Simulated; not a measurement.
All-electron atom: O in 1s1 2s2 2p5 (not the ground configuration). Calculated with a radial shooting solver on a logarithmic mesh with Libxc functionals: scalar-relativistic Kohn-Sham, revPBE, spin-unpolarised, spherical densities, finite nucleus; Fermi nuclear charge, rms radius 2.6991 fm.

Local quantities along the radius. ELF = 1/(1 + alpha^2) is the electron localisation function; alpha = (tau - tau_W)/tau_unif compares the Pauli kinetic energy density with that of the uniform gas. tau is taken from the large components.

```
   r/bohr * ELF (the largest magnitude, 1, reaches the edge; | marks zero)
  0.01052 |                                                      *
  0.01168 |                                                      *
  0.01296 |                                                      *
  0.01426 |                                                      *
  0.01583 |                                                      *
  0.01756 |                                                      *
  0.01949 |                                                      *
  0.02162 |                                                      *
  0.02399 |                                                      *
  0.02662 |                                                      *
  0.02954 |                                                      *
  0.03278 |                                                      *
  0.03637 |                                                      *
  0.04036 |                                                      *
  0.04478 |                                                      *
  0.04969 |                                                      *
  0.05513 |                                                      *
  0.06117 |                                                      *
  0.06788 |                                                      *
  0.07472 |                                                      *
  0.08291 |                                                      *
  0.09199 |                                                     *
   0.1021 |                                                     *
   0.1133 |                                                    *
   0.1257 |                                                   *
   0.1395 |                                                 *
   0.1547 |                                             *
   0.1717 |                                       *
   0.1905 |                              *
   0.2114 |                    *
   0.2346 |            *
   0.2603 |       *
   0.2888 |     *
   0.3204 |    *
   0.3556 |     *
   0.3914 |        *
   0.4343 |             *
   0.4819 |                     *
   0.5347 |                             *
   0.5933 |                                    *
   0.6583 |                                        *
   0.7305 |                                           *
   0.8106 |                                             *
   0.8994 |                                              *
    0.998 |                                              *
    1.107 |                                              *
    1.229 |                                             *
    1.363 |                                           *
    1.513 |                                         *
    1.679 |                                     *
    1.863 |                                *
     2.05 |                           *
    2.275 |                   *
    2.524 |             *
    2.801 |       *
    3.108 |   *
    3.449 | *
    3.827 |*
    4.246 *
```

On this mesh the ELF has minima near r = 0.32 bohr, which separate the shells, and maxima near 1.00 (0.86).

The run behind this took 0.04 s of wall time on one thread of Arm Neoverse V2. The host was shared with other jobs, which can slow a run.
